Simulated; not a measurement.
Reaction (ligand exchange at the Al–F bond): `[F][Al]([F])[F]` + `CCO` → `CC[O][Al]([F])[F]` + H–F

Program: an electronic-structure code. Geometries: PBE0-D4/def2-TZVP. ΔE: electronic, gas phase. CBS: MP2 limit from def2 TZ/QZ plus the TZ coupled-cluster correction, frozen cores. This one scheme is used for every species. Functionals use def2-TZVPP. One conformer a species, not always the lowest.

`[F][Al]([F])[F]`:

Z-matrix (Å, degrees):
```
Al
F 1 1.629
F 1 1.629 2 120.0
F 1 1.629 2 120.0 3 -180.0
```

`CCO`:

Z-matrix (Å, degrees):
```
C
C 1 1.513
H 1 1.092 2 110.6
H 1 1.093 2 110.8 3 120.4
H 1 1.095 2 111.1 3 -120.1
O 2 1.413 1 112.9 3 56.8
H 2 1.099 1 110.2 3 -178.8
H 2 1.093 1 110.3 3 -60.9
H 6 0.961 2 108.2 1 58.8
```

`CC[O][Al]([F])[F]`:

```xyz
11

C     0.154   -0.848    1.104
C     0.203    0.637    0.824
O    -0.405    0.976   -0.398
Al   -0.421    0.422   -1.964
F    -1.416    1.128   -3.052
F     0.533   -0.805   -2.489
H     0.616   -1.072    2.069
H     0.692   -1.410    0.335
H    -0.880   -1.200    1.135
H     1.243    0.985    0.823
H    -0.320    1.186    1.614
```

H–F:

Cartesian coordinates in Å:
```
F -0.320 -0.146 0.297
H 0.320 0.146 -0.297
```

| species | BLYP energy (Eh) |
| --- | --- |
| `[F][Al]([F])[F]` | -542.32515 |
| `CCO` | -155.04230 |
| `CC[O][Al]([F])[F]` | -596.86652 |
| H–F | -100.48139 |

(1) Work out ΔE.

Largest T1 diagnostic among the species: 0.013.

## Answers

(1) ΔE = (-596.86652) + (-100.48139) − (-542.32515) − (-155.04230) = 0.01954 Eh = +0.53 eV. CCSD(T)/CBS gives +0.44 eV.

From BLYP to BHLYP (50 % exact exchange), in def2-TZVPP and without D4, ΔE moves by −0.04 eV. In def2-TZVPP, CCSD(T) changes the Hartree–Fock value by −0.07 eV (the triples alone add −0.01 eV) and MP2 changes it by −0.08 eV.

Wall times of runs on species here (2 to 11 atoms): PBE0-D4/def2-TZVPP single point (4 runs), 0.15 to 2.5 s each; PBE0-D4/def2-TZVP relaxation (4 runs), 0.76 to 42 s each; CCSD(T)/def2-TZVPP single point (4 runs), 0.25 s to 3.5 min each; PBE0-D4/def2-TZVP vibrational analysis (3 runs), 1.2 s to 2.4 min each. They ran on 2 to 4 threads of AMD EPYC 9R45 or Arm Neoverse V2 (where recorded). Some hosts were shared, and the program was a development build.
